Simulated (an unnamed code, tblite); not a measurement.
Forces on fac-Cr(NCMe)3(CO)3 (C₉H₉CrN₃O₃) at its r2SCAN-D4/def2-SVP geometry. Charge 0, multiplicity 1.

The xTB rows come from tblite. Single mean-field runs in def2-TZVP are fitted with def2-universal-jkfit. The restricted singlet is unstable towards broken spin symmetry in Hartree–Fock (as tested in another run); at PBE-D4/def2-TZVP this wasn't settled.

GFN1-xTB (tblite), largest force 1.46 eV/Å:

```xyz
25
positions Å, forces eV/Å
C    -0.992   -2.416    0.095    0.106    1.351   -0.546
C    -1.196   -3.780    0.539   -0.048   -0.313    0.101
C    -0.529    2.245   -1.682    0.206    1.185   -0.354
C     2.448    0.217   -0.898   -1.448    0.162   -0.097
C     3.893    0.113   -0.932    0.332   -0.023   -0.010
C    -2.532    0.711   -1.107   -1.251    0.070    0.064
C    -0.678    1.613    1.946   -0.036   -0.470   -1.383
C    -0.734    2.182    3.278   -0.014    0.132    0.305
C    -0.715   -0.100   -2.760    0.072   -0.520   -1.139
Cr   -0.707    0.536   -1.040    0.199   -0.150    0.292
N    -0.865   -1.327   -0.299   -0.077   -1.110    0.459
N     1.288    0.321   -0.919    1.192   -0.139    0.092
N    -0.667    1.194    0.860    0.038    0.377    1.142
O    -0.423    3.327   -2.096   -0.181   -1.261    0.420
O    -3.689    0.826   -1.158    1.337   -0.098   -0.016
O    -0.725   -0.496   -3.855   -0.040    0.516    1.237
H    -0.977   -4.485   -0.278   -0.048    0.251    0.211
H    -2.241   -3.928    0.853    0.300    0.097   -0.101
H    -0.540   -4.019    1.390   -0.169    0.127   -0.252
H     4.349    1.115   -0.963   -0.185   -0.275    0.015
H     4.215   -0.441   -1.828   -0.147    0.155    0.254
H     4.271   -0.415   -0.043   -0.168    0.149   -0.240
H    -1.771    2.183    3.650    0.292   -0.027   -0.154
H    -0.370    3.221    3.266   -0.095   -0.314   -0.049
H    -0.114    1.604    3.980   -0.166    0.132   -0.251
```

GFN2-xTB (tblite), largest force 1.38 eV/Å:

```
C 0.014 0.636 -0.296
C -0.014 -0.069 0.018
C 0.123 0.752 -0.233
C -0.689 0.098 -0.094
C 0.072 -0.003 -0.007
C -0.795 0.049 0.030
C -0.051 -0.187 -0.675
C -0.006 0.032 0.065
C 0.038 -0.323 -0.727
Cr 0.716 -0.541 1.052
N -0.062 -0.630 0.241
N 0.674 -0.068 0.029
N 0.005 0.231 0.637
O -0.118 -0.575 0.152
O 0.603 -0.023 -0.055
O -0.051 0.269 0.540
H -0.051 0.286 0.209
H 0.314 0.125 -0.117
H -0.167 0.150 -0.260
H -0.219 -0.282 0.011
H -0.180 0.166 0.261
H -0.193 0.151 -0.241
H 0.303 -0.035 -0.188
H -0.101 -0.334 -0.077
H -0.166 0.123 -0.275
```

PBE-D4/def2-TZVP (unnamed code), largest force 0.65 eV/Å:

```
C 0.002 -0.035 0.019
C -0.009 -0.032 0.006
C -0.098 -0.292 0.035
C 0.039 -0.008 0.008
C 0.033 0.000 -0.006
C 0.299 0.013 -0.079
C 0.005 0.008 0.039
C -0.005 0.017 0.029
C -0.061 0.173 0.249
Cr 0.335 -0.252 0.492
N -0.041 -0.016 -0.037
N 0.010 0.023 -0.052
N -0.036 0.044 -0.010
O 0.047 0.457 -0.173
O -0.488 0.047 -0.019
O -0.003 -0.169 -0.460
H -0.007 0.023 0.032
H 0.039 0.003 -0.009
H -0.024 0.012 -0.033
H -0.014 -0.037 0.002
H -0.008 0.019 0.034
H -0.017 0.020 -0.033
H 0.039 0.000 -0.010
H -0.012 -0.038 0.004
H -0.023 0.020 -0.029
```

Wall-clock times with 25 atoms in the input: PBE-D4/def2-TZVP single point in the unnamed code, 6.5 s on one NVIDIA H100 GPU, with 2 threads of AMD EPYC 7R13. Each time covers all that its run computed. The hosts and some GPUs were shared with other jobs. The unnamed code was a development build.
